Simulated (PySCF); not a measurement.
An EPR job on `[CH2]C#CCC(C)=C=C` [radical].

Computed with UKS B3LYP, pcH-1 on C H, non-relativistic, mean-field spin-orbit, GIAO (PySCF 2.14.0). Geometry: GFN2-xTB. A driver script takes a list of jobs; this job's settings line and coordinates (Å) are shown.

Command:
```bash
OMP_NUM_THREADS=1 python probes_run.py task.json out
```

Input:
```
{"job": {"kind": "epr", "basis": "pcH-1"}, "charge": 0, "multiplicity": 2}
C      3.557870    -0.684268     0.802415
C      2.396389    -0.369675     0.189860
C      1.365191    -0.085411    -0.403432
C      0.089356     0.258510    -0.982493
C     -0.964102     0.355936     0.114832
C     -0.782271     1.480934     1.092097
C     -1.933923    -0.503736     0.185416
C     -2.902902    -1.363037     0.228599
H      3.884641    -1.706286     0.869676
H      4.174244     0.081482     1.238523
H     -0.205332    -0.501313    -1.711537
H      0.163402     1.228444    -1.487487
H     -0.854877     2.440291     0.578484
H     -1.538820     1.441470     1.871607
H      0.205170     1.415955     1.548719
H     -2.822674    -2.282836     0.787287
H     -3.838358    -1.194431    -0.283016
```

Output:
```
UKS, coarse grid
  cycle   1  E = -310.07253945  |g| = 3.26e-01
  cycle   2  E = -310.07267051  |g| = 3.32e-01
  cycle   3  E = -310.12924152  |g| = 7.81e-02
  cycle   4  E = -310.13085088  |g| = 5.40e-02
  cycle   5  E = -310.13234258  |g| = 1.38e-02
  cycle   6  E = -310.13245506  |g| = 5.40e-03
  cycle   7  E = -310.13248212  |g| = 2.71e-03
  cycle   8  E = -310.13248811  |g| = 1.59e-03
  cycle   9  E = -310.13249086  |g| = 4.88e-04
UKS, final grid
  cycle   1  E = -310.13247882  |g| = 5.94e-04
  cycle   2  E = -310.13247864  |g| = 9.44e-04
  cycle   3  E = -310.13247910  |g| = 1.33e-04
  cycle   4  E = -310.13247912  |g| = 9.64e-05
  cycle   5  E = -310.13247914  |g| = 5.23e-05
  cycle   6  E = -310.13247915  |g| = 1.97e-05
E = -310.13247915 Eh   <S^2> = 0.7683 (exact 0.7500)
g shifts (ppm)      1          2          3
  rmc          -144       -144       -144
  gc             -1         21         39
  oz_so          12        652        979
  total        -133        528        874
hyperfine (MHz)  atom isotope    a_iso     a_fc   dipolar eigenvalues
    0   13C      62.12      62.12    -59.49    -58.43    117.92
    1   13C     -63.57     -63.57    -19.90     -2.12     22.02
    2   13C      48.11      48.11    -45.97    -34.86     80.83
    3   13C     -17.71     -17.71     -1.01      0.16      0.85
    4   13C      42.92      42.92     -3.43     -3.13      6.56
    5   13C      -0.75      -0.75     -0.50     -0.12      0.62
    6   13C       0.50       0.50     -2.04     -0.01      2.06
    7   13C       0.77       0.77     -1.08     -0.65      1.73
    8    1H     -51.79     -51.79    -27.68     -0.68     28.36
    9    1H     -51.76     -51.76    -27.69     -0.68     28.38
   10    1H      16.98      16.98     -2.91     -2.55      5.46
   11    1H      26.66      26.66     -2.80     -2.73      5.53
   12    1H      -0.01      -0.01     -1.04     -0.83      1.87
   13    1H       0.37       0.37     -0.92     -0.54      1.46
   14    1H      -0.30      -0.30     -2.41     -1.49      3.90
   15    1H       1.48       1.48     -0.53     -0.22      0.75
   16    1H       0.76       0.76     -0.70     -0.29      0.99
```

rmc, gc and oz_so are the mass-correction, gauge-correction and orbital-Zeeman/spin–orbit parts of the g shift along its three principal axes; a_iso is the isotropic hyperfine coupling and a_fc its Fermi-contact part. The program numbers atoms from 0.

Problem. Get g_iso from the total shifts.

Solution. Their mean is 423 ppm; added to g_e = 2.002319 it gives 2.00274.

Problem. How far is ⟨S²⟩ from the pure-spin value?

Solution. S = 0.5 gives S(S+1) = 0.75; the run has 0.7683, 0.0183 more.

Summary of the converged run: ⟨S²⟩ 0.768; g_iso 2.0027.

Isolated species at its GFN2-xTB geometry (one conformer only).

Problem. Estimate the wall time. Hardware: one thread, AMD EPYC (x86_64), on a shared host. And the peak memory of the process?

Solution. About 2.8 min (density and orbital grids were written too), with 0.96 GiB resident at the peak, the Python interpreter and its libraries included.
Labels such as C1 count atoms from 1, the log's own numbers from 0.
